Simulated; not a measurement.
Values are calculated unless marked as measured or tabulated.
Isoelectronic series with 87 electrons, all held in the configuration [Rn] 7s1, which need not be the ground one along the series. Level of theory: scalar-relativistic Kohn-Sham, r2SCAN, spin-unpolarised, spherical densities, finite nucleus; meta-GGA in the generalised Kohn-Sham scheme; Fermi nuclear charge, rms radius of each element as measured or else 0.836 A^(1/3) + 0.57 fm (a radial shooting solver on a logarithmic mesh with Libxc functionals). Total energies (hartree) and orbital eigenvalues (eV):

ion   E (hartree)        7s         6p         6s         5d
Fr    -24251.3047   -2.1189   -12.8159   -29.4084   -59.0821
Ra+   -24965.7361   -7.5312   -22.8087   -41.6108   -76.4632
Ac2+  -25693.9183  -14.3672   -34.4571   -55.5659   -95.9203
Th3+  -26435.1869  -22.3439   -47.4558   -70.9628  -117.1235
Pa4+  -27190.9889  -31.3387   -61.6713   -87.6781  -139.9180
U5+   -27959.7807  -41.2779   -77.0267  -105.6286  -164.2136
Np6+  -28743.9139  -52.1180   -93.4675  -124.7807  -189.9417
Pu7+  -29541.1135  -63.8217  -110.9575  -145.0869  -217.0596
Am8+  -30353.5444  -76.3691  -129.4666  -166.5388  -245.5270

Cost: 9 timed runs behind this needed 0.16 to 0.18 s of wall time each (median 0.17 s), on one thread (processor not recorded).
